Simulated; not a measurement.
Reactions of C₂H₅NOSi, SMILES `O=C=NC[SiH3]`.

Computed with an electronic-structure code on PBE0-D4/def2-TZVP structures; ΔE is electronic, products minus reactants. CCSD(T)/CBS is the MP2 limit (def2-TZVPP, def2-QZVPP) plus CCSD(T) − MP2 in def2-TZVPP, frozen cores. This one scheme is used for every species. Each species was taken in one conformer, which may not be the lowest.

**Question.** Order these by ΔE at CCSD(T)/CBS, lowest first. (Best estimate.)
A. `O=C=NC[SiH3]` → `[SiH3]C1=NCO1`
B. `O=C=NC[SiH3]` → `CO[SiH2]C#N`
C. `O=C=NC[SiH3]` → `O[SiH2]C1=NC1`
D. `O=C=NC[SiH3]` → `OC1N=C1[SiH3]`
E. `O=C=NC[SiH3]` → `C1=NCO[SiH2]1`
F. `O=C=NC[SiH3]` + H–F → `O=C=NCF` + SiH₄
G. `O=C=NC[SiH3]` → `N=C=C(O)[SiH3]`
H. `O=C=NC[SiH3]` → `O=C/N=C\[SiH3]`

**Answer.** B (-114.2 kJ/mol), E (-69.8 kJ/mol), C (+17.4 kJ/mol), F (+61.6 kJ/mol), H (+78.9 kJ/mol), A (+139.6 kJ/mol), G (+148.5 kJ/mol), D (+167.1 kJ/mol).

Largest T1 diagnostic: 0.017, for `O=C/N=C\[SiH3]`.

Wall times of runs on species here: PBE0-D4/def2-TZVP vibrational analysis (8 runs), 1.2 s to 3.2 min each. They ran on 2 to 4 threads of various Arm Neoverse and Intel Xeon processors (where recorded). Some shared hosts; development build.
